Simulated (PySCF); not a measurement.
One of the candidates below gave these computed data.

| technique | computed result |
| --- | --- |
| UV, first state | lowest singlet excitation: 5.78 eV (215 nm, f = 0.001) [TDDFT CAM-B3LYP/def2-SVPD] |
| Polarisability | 46.9 au [CAM-B3LYP/def2-SVPD] |
| UV, strongest line | among the 8 lowest singlet transitions: S2 at 8.04 eV (154 nm, f = 0.121) [TDDFT CAM-B3LYP/def2-SVPD] |
| Rotational structure | rotational constants A, B, C: 3.617, 1.512, 1.321 GHz [GFN2-xTB] |
| Triplet | lowest triplet excitation (Tamm–Dancoff): 5.22 eV [TDA CAM-B3LYP/def2-SVPD] |
| Dipole | 3.27 D [CAM-B3LYP/def2-SVPD] |

The electronic properties come from PySCF, for the isolated species, density fitting. Levels stand in brackets. Isolated species at its GFN2-xTB geometry (one conformer only).

Problem. Which candidate is it?
A. `F[C@@H]1COCC12CC2`
B. `COC(=O)C(F)(F)F`
C. `O=C(O)CC(F)(F)F`

Solution. B. It is `COC(=O)C(F)(F)F`. Numbering: `[CH3:1][O:2][C:3](=[O:4])[C:5]([F:6])([F:7])[F:8]`. Its formula, C3H3F3O2, gives 1 degree of unsaturation: 0 rings and 1 π bond in the structure found. The optimised geometry has point group Cs and is an asymmetric top.

The others, at the same levels:
- `O=C(O)CC(F)(F)F` fails: its computed strongest line among the 8 lowest singlet transitions is S3 at 8.65 eV (143 nm, f = 0.131) (against S2 at 8.04 eV) and dipole moment is 2.15 D (against 3.27 D).
- `F[C@@H]1COCC12CC2` fails: its computed lowest singlet excitation is 7.38 eV (168 nm, f = 0.006) (against 5.78 eV), lowest triplet excitation (Tamm–Dancoff) is 7.15 eV (against 5.22 eV) and static isotropic polarisability is 69.8 au (against 46.9 au).

Each candidate is one conformer, not necessarily the lowest. The conformers computed, where there is a choice (atom-mapped SMILES and torsion angles):
- `[CH3:1][O:2][C:3](=[O:4])[C:5]([F:6])([F:7])[F:8]`: C1–O2–C3–O4 0°, O2–C3–C5–F6 -60°
- `[O:1]=[C:2]([OH:3])[CH2:4][C:5]([F:6])([F:7])[F:8]`: O1–C2–C4–C5 113°, C2–C4–C5–F6 -175°, H–O3–C2–O1 -2°

The conformers of `F[C@@H]1COCC12CC2` aren't listed.

Run times: 3 timed runs behind this (TDDFT CAM-B3LYP/def2-SVPD; inputs of 11 to 17 atoms) took 35 s to 4.6 min of wall time each, on one thread of Intel Xeon at 2.5 GHz (where recorded). Some hosts were shared with other jobs.
